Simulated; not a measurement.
Reactions of `CC(Cl)=CI`.

Computed with an electronic-structure code on PBE0-D4/def2-TZVP structures; ΔE is electronic, products minus reactants. CBS: MP2 limit from def2 TZ/QZ plus the TZ coupled-cluster correction, frozen cores. This one scheme is used for every species, atoms too. For atomizations the MP2-based limit and the directly extrapolated one differ by several kJ/mol either way, and by 10 to 25 for some Ge, Se and Sn compounds, so smaller differences from it don't rank the levels. Double bonds are as drawn, so ΔE can hold a change between cis and trans. No spin–orbit coupling; open shells (•) take unrestricted orbitals. Spin–orbit coupling would lower the free atoms: a little for C, Cl; strongly for I. Elements past krypton have def2 core potentials. Bonds to I are less sure, by a few kJ/mol each and by 10 to 20 or more in all where they break to atoms, as the def2 sets lack core-valence functions. One conformer a species, not always the lowest.

```tsv
reaction	HF/CBS(def2) (kcal/mol)	CCSD/CBS(def2) (kcal/mol)	CCSD(T)/def2-SVP (kcal/mol)
`C/C(Cl)=C\I` + H₂O → `C/C(Cl)=C\O` + HI	1.9	8.2	-0.8
`C/C(Cl)=C\I` + H₂ → `C=C(C)Cl` + HI	-24.6	-16.9	-20.3
`C/C(Cl)=C\I` → 3 C• + Cl• + 4 H• + I•	571.6	781.9	756.1
`C/C(Cl)=C\I` + HCl → `ClC(Cl)=CI` + CH₄	13.1	11.5	12.1
`C/C(Cl)=C\I` + H₂ → `C/C=C/I` + HCl	-24.6	-18.7	-19.3
```

**Question.** Give the CCSD(T)/CBS values in the same order. (Best estimate.)

**Answer.** The program gave: 9.1, -14.9, 798.5, 10.7, -16.9 kcal/mol.

Largest T1 diagnostic: 0.011, for `C/C(Cl)=C\O`.

Wall-clock times of runs on species here (2 to 10 atoms): CCSD(T)/def2-SVP single point (10 runs), 0.1 to 7 s each; PBE0-D4/def2-TZVP relaxation (10 runs), 0.15 to 35 s each; PBE0-D4/def2-TZVP vibrational analysis (10 runs), 0.15 s to 2.6 min each. They ran on 2 to 4 threads of various Arm Neoverse and Intel Xeon processors (where recorded). Some hosts were shared, and the program was a development build.
